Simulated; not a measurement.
Question: Coulomb parameter of the 3d shell of the copper ion Cu3+ in the model configuration [Ar] 3d7 4s1, as a second difference U = [E(n + 1) + E(n - 1) - 2 E(n)] / (1)^2 with all orbitals relaxed. "Bare": the charge of the atom changes with n. "Screened": the 4s shell takes up the change at fixed total charge, which measures U(3d,3d) + U(4s,4s) - 2 U(3d,4s). All-electron calculation, Dirac Kohn-Sham, PBE, spin-unpolarised, spherical densities, finite nucleus; open shells are shared between the two j in proportion to 2j + 1; Fermi nuclear charge, rms radius 3.8823 fm. Program: a radial shooting solver on a logarithmic mesh with Libxc functionals. Estimate both.

Answer: U(bare) = 21.908 eV, U(screened by 4s) = 5.788 eV.

Run times: 5 timed runs behind this took 0.09 s of wall time each, on one thread (processor not recorded).
